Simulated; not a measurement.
Excited configurations of the seaborgium ion Sg2+: one electron is placed in a higher orbital outside [Rn] 5f14 6d3. The ground configuration is [Rn] 5f14 6d3 7s1. Method: Dirac Kohn-Sham, PBE, spin-unpolarised, spherical densities, finite nucleus; open shells fill j = l - 1/2 first; Fermi nuclear charge, rms radius 5.97 fm (estimated from 0.836 A^(1/3) + 0.57 fm); computed with a radial shooting solver on a logarithmic mesh with Libxc functionals. Excitation = E - E(ground); binding = E(ion) - E, where the ion is the core of charge +3; n* = 3/sqrt(2 binding) in atomic units, and the quantum defect is n - n*.

| outer orbital | excitation (eV) | binding (eV) | n* | quantum defect | <r> (bohr) |
|---|---|---|---|---|---|
| 6f5/2 | 17.194 | 8.237 | 3.856 | 2.144 | 5.344 |
| 7p1/2 | 6.115 | 19.317 | 2.518 | 4.482 | 3.143 |
| 7d3/2 | 15.196 | 10.236 | 3.459 | 3.541 | 5.262 |
| 7f5/2 | 19.919 | 5.512 | 4.713 | 2.287 | 9.386 |

The Delta-SCF ionisation energy is 25.432 eV (NIST Atomic Spectra Database: 25.8 eV, semi-empirical). Self-interaction in the functional shifts the binding energies and quantum defects, so they are the method's values and not measured ones. Spin polarisation and multiplet splitting are left out, so open shells lie too high by an amount that depends on their filling.

Beside tabulated values, note that spin-unpolarised runs miss the spin-polarisation part of the exchange energy of open shells.

Run times: 6 timed runs behind this took 0.21 to 0.26 s of wall time each (median 0.23 s), on one thread (processor not recorded).
